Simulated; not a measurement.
`C[CH2][Ga]([Cl])[O]C(C)C` + H₂ → `CC(C)[O][GaH][Cl]` + `CC`  (hydrogenolysis of a Ga–C bond)

Computed with an electronic-structure code on PBE0-D4/def2-TZVP structures; ΔE is electronic, products minus reactants. CCSD(T)/CBS is the MP2 limit (def2-TZVPP, def2-QZVPP) plus CCSD(T) − MP2 in def2-TZVPP, frozen cores. This one scheme is used for every species. For Ga outer-core shells are correlated without core-valence functions, which leaves a few kJ/mol of doubt a bond. Scalar relativity is left out up to krypton. One conformer a species, not always the lowest.

| species | CCSD/def2-TZVPP energy (Eh) |
| --- | --- |
| `C[CH2][Ga]([Cl])[O]C(C)C` | -2655.74918 |
| H₂ | -1.17233 |
| `CC(C)[O][GaH][Cl]` | -2577.27252 |
| `CC` | -79.66211 |

(1) Work out ΔE.

Largest T1 diagnostic among the species: 0.013.

Results:

(1) ΔE = (-2577.27252) + (-79.66211) − (-2655.74918) − (-1.17233) = -0.01312 Eh = -0.36 eV. CCSD(T)/CBS gives -0.25 eV.

In def2-TZVPP, CCSD(T) changes the Hartree–Fock value by +0.34 eV (the triples alone add +0.06 eV) and MP2 changes it by +0.42 eV. The D4 term adds +0.13 eV with B3LYP and +0.08 eV with PBE0; it sums over pairs of atoms, weighted by their polarisabilities, and B3LYP, whose exchange is more repulsive, gets the larger term. From PBE to PBE0 (25 % exact exchange), in def2-TZVPP and without D4, ΔE moves by −0.04 eV.

B3LYP here is the variant with VWN-RPA as its local correlation; programs differ in this.

Wall-clock times of runs on species here (2 to 20 atoms): PBE0-D4/def2-TZVPP single point (4 runs), 0.05 to 8.5 s each on 2 to 4 threads, plus one NVIDIA H100 GPU for 2 of the runs; CCSD(T)/def2-QZVPP single point (2 runs), 0.15 s to 4.8 min each on 2 threads. The processor was AMD EPYC 7R13 (where recorded). Some hosts and some GPUs were shared with other jobs. The program was a development build.
